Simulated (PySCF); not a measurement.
Job file and geometry (Å, from GFN2-xTB) of an NMR shielding run on SMILES c1cc(S[SiH3])sc1, C4H6S2Si, PySCF, GIAO PBE0/pcSseg-1 NMR shielding, non-relativistic, gas phase; density fitting, a coarse starting grid and PySCF grid level 2 are the driver's defaults:

```
{"job": {"kind": "nmr", "xc": "PBE0", "basis": "pcSseg-1"}, "charge": 0, "multiplicity": 1}
Si     2.659534     1.028344    -0.084641
S      1.428340    -0.277062     1.114073
C     -0.072197    -0.329620     0.219008
C     -1.201562    -0.980759     0.617825
C     -2.259214    -0.857562    -0.309175
C     -1.928232    -0.119536    -1.396793
S     -0.301869     0.447776    -1.318138
H      1.979217     2.313468    -0.176705
H      2.837205     0.403838    -1.389150
H      3.870703     1.062887     0.715415
H     -1.262467    -1.524418     1.542322
H     -3.227585    -1.302323    -0.164701
H     -2.526260     0.135454    -2.248317
```

Task: What does the program print?

Result: 
```
coarse grid: 12936 points
cycle   1  E = -1241.1715313692  dE =  1.134e+00  |g| = 3.585e-01  |ddm| = 3.791e+00
cycle   2  E = -1241.1308578172  dE =  4.067e-02  |g| = 5.213e-01  |ddm| = 9.789e-01
cycle   3  E = -1241.2046607342  dE = -7.380e-02  |g| = 8.217e-02  |ddm| = 7.027e-01
cycle   4  E = -1241.2065157020  dE = -1.855e-03  |g| = 2.961e-02  |ddm| = 1.422e-01
cycle   5  E = -1241.2067092355  dE = -1.935e-04  |g| = 1.199e-02  |ddm| = 4.643e-02
cycle   6  E = -1241.2067456430  dE = -3.641e-05  |g| = 4.158e-03  |ddm| = 1.830e-02
cycle   7  E = -1241.2067495501  dE = -3.907e-06  |g| = 1.329e-03  |ddm| = 4.885e-03
final grid: 112488 points
cycle   8  E = -1241.2522875875  dE = -1.394e-05  |g| = 9.594e-03  |ddm| = 3.019e-02
cycle   9  E = -1241.2522573296  dE =  3.026e-05  |g| = 1.413e-02  |ddm| = 2.480e-02
cycle  10  E = -1241.2523101537  dE = -5.282e-05  |g| = 1.239e-03  |ddm| = 1.695e-02
cycle  11  E = -1241.2523105639  dE = -4.102e-07  |g| = 3.854e-04  |ddm| = 1.970e-03
cycle  12  E = -1241.2523105988  dE = -3.488e-08  |g| = 8.815e-05  |ddm| = 4.710e-04
cycle  13  E = -1241.2523106006  dE = -1.839e-09  |g| = 3.714e-05  |ddm| = 1.509e-04
cycle  14  E = -1241.2523106009  dE = -3.397e-10  |g| = 1.506e-05  |ddm| = 5.344e-05
converged SCF energy = -1241.2523106009

GIAO shielding tensors (ppm)
atom      isotropic    diamagn.    paramagn.     s11        s22        s33       span
  0 Si     408.263     878.946    -470.683    370.053    404.127    450.611     80.558
  1 S      608.294    1057.272    -448.978    363.725    580.342    880.814    517.089
  2 C       40.205     266.098    -225.893    -38.917     40.138    119.393    158.310
  3 C       56.700     249.862    -193.162    -26.313     55.876    140.537    166.850
  4 C       54.717     253.864    -199.146    -27.283     42.439    148.996    176.279
  5 C       55.713     261.689    -205.976    -23.677     52.238    138.579    162.256
  6 S      270.210    1058.544    -788.334    108.782    323.594    378.254    269.473
  7 H       26.762      28.858      -2.096     23.118     25.054     32.115      8.997
  8 H       26.713      28.789      -2.076     22.990     25.057     32.092      9.101
  9 H       27.128      28.012      -0.884     23.192     24.828     33.363     10.171
 10 H       24.637      31.780      -7.144     20.806     23.958     29.146      8.340
 11 H       24.560      29.908      -5.348     21.391     24.633     27.656      6.265
 12 H       24.805      31.107      -6.302     21.635     24.181     28.598      6.962
```

Task: Turn these shieldings into chemical shifts. Referencing at the same level of theory: 29Si (σ = 349.16 ppm), 13C (σ = 186.93 ppm), 1H (σ = 31.72 ppm) vs TMS; 33S (σ = 503.73 ppm) against CS2.

Result: Averaging equivalent atoms: Si 0: -59.1; S 6: 234; S 1: -105; C 2: 146.7; C 4: 132.2; C 5: 131.2; C 3: 130.2; H 11: 7.16; H 10: 7.08; H 12: 6.91; H 7/8/9: 4.85 ppm. 

Size and cost of the density-fitted run: 170 basis functions, 22 s wall time on 1 thread of an Arm Neoverse V2, shared host.
